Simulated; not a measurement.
Reaction (ligand exchange at the Si–F bond): `FC[SiH](F)F` + NH₃ → `N[SiH](F)CF` + H–F

Computed with an electronic-structure code on PBE0-D4/def2-TZVP structures; ΔE is electronic, products minus reactants. CCSD(T)/CBS adds triple-zeta CCSD(T) − MP2 to the extrapolated MP2 energy (def2 sets, frozen cores). This one scheme is used for every species. Functionals use def2-TZVPP. B3LYP here is the variant with VWN-RPA as its local correlation; programs differ in this. HSE06 is defined as in plane-wave codes. Each species was taken in one conformer, which may not be the lowest.

```tsv
level	ΔE (kJ/mol)	difference from CCSD(T)/CBS
LDA (SPW92)	68.3	-8.5
PBE-D4	73.7	-3.1
BLYP-D4	79.5	2.7
r2SCAN-D4	81.7	4.9
B97M-V	87.4	10.6
PBE0-D4	73.4	-3.4
B3LYP-D4	79.4	2.6
r2SCANh-D4	80.7	3.9
r2SCAN0-D4	79.3	2.5
HSE06-D4	73.4	-3.4
CAM-B3LYP-D4	80.7	3.9
ωB97X-V	79.0	2.2
ωB97M-V	78.1	1.3
B2PLYP	83.0	6.2
PBE-QIDH	76.1	-0.7
revPBE	80.5	3.7
BLYP	87.2	10.4
r2SCAN	82.7	5.9
PBE0	76.6	-0.2
B3LYP	85.3	8.5
r2SCAN0	80.4	3.6
BHLYP	86.0	9.2
CAM-B3LYP	83.9	7.1
LC-ωPBE	76.3	-0.5
RPA@PBE/def2-TZVPP	80.7	3.9
HF/def2-SVP	78.9	2.1
MP2/def2-SVP	73.0	-3.8
CCSD/def2-SVP	74.8	-2.0
CCSD(T)/def2-SVP	74.2	-2.6
HF/def2-TZVPP	92.2	15.4
MP2/def2-TZVPP	76.3	-0.5
SCS-MP2/def2-TZVPP	80.9	4.1
CCSD/def2-TZVPP	80.3	3.5
CCSD(T)/def2-TZVPP	78.5	1.7
HF/def2-QZVPP	94.0	17.2
MP2/def2-QZVPP	76.0	-0.8
SCS-MP2/def2-QZVPP	80.4	3.6
HF/CBS(def2)	94.2	17.4
MP2/CBS(def2)	74.6	-2.2
CCSD/CBS(def2)	78.6	1.8
CCSD(T)/CBS	76.8	0
```

Largest T1 diagnostic among the species: 0.012.

In def2-TZVPP, CCSD(T) changes the Hartree–Fock value by −13.7 kJ/mol (the triples alone add −1.8 kJ/mol) and MP2 changes it by −15.9 kJ/mol. The D4 term adds −5.8 kJ/mol with B3LYP and −3.2 kJ/mol with PBE0; it sums over pairs of atoms, weighted by their polarisabilities, and B3LYP, whose exchange is more repulsive, gets the larger term.

CCSD(T)/CBS has its own doubt, a few kJ/mol and more with outer-core shells, so smaller differences from it don't rank the levels.

Wall times of runs on species here (2 to 10 atoms): PBE0-D4/def2-TZVPP single point (4 runs), 0.15 to 3.5 s each; B3LYP-D4/def2-TZVPP single point (4 runs), 0.25 to 5.5 s each; LC-wPBE/def2-TZVPP single point (3 runs), 0.75 to 3 s each; r2SCAN0-D4/def2-TZVPP single point (4 runs), 0.45 to 6 s each; PBE0-D4/def2-TZVP relaxation (4 runs), 0.76 to 30 s each; PBE0-D4/def2-TZVP vibrational analysis (4 runs), 1.2 s to 2.3 min each. They ran on 2 to 4 threads of various AMD EPYC, Arm Neoverse and Intel Xeon processors (where recorded). Some hosts were shared with other jobs. The program was a development build.
